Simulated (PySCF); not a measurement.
trigermane (H$_{8}$Ge$_{3}$), singlet, at a GFN2-xTB geometry.

The PySCF input:
```python
from pyscf import gto, scf, dft

mol = gto.Mole()
mol.atom = '''
    Ge    1.900016    0.787608    0.012672
    Ge    0.159059   -0.829749   -0.117822
    Ge   -2.054347    0.016851    0.101477
    H     3.278975    0.214864   -0.120157
    H     1.803785    1.845198   -1.046877
    H     1.905234    1.541601    1.309649
    H     0.394271   -1.908798    0.915399
    H     0.281264   -1.601503   -1.412673
    H    -2.461276    0.905491   -1.036401
    H    -2.241652    0.855430    1.331329
    H    -3.111898   -1.042992    0.177276
'''
mol.basis = 'sto-3g'
mol.charge = 0
mol.spin = 0
mol.verbose = 4
mol.build()

mf = dft.RKS(mol)
mf.xc = 'blyp'
mf.kernel()
```

Task: What does this run give for the dipole moment, HOMO energy, nuclear repulsion energy, number of basis functions, Mulliken (on the basis functions themselves) charges in atom order, total energy?

Result: 
The dipole moment is 0.12 D. The HOMO energy is -2.40 eV, the nuclear repulsion energy is 757.7602 Eh and the number of basis functions comes out as 62. The Mulliken (on the basis functions themselves) charges in atom order is Ge1 0.23, Ge2 0.17, Ge3 0.23, H4 -0.08, H5 -0.08, H6 -0.08, H7 -0.08, H8 -0.08, H9 -0.08, H10 -0.08, H11 -0.08. The total energy is -6163.7348 Eh.
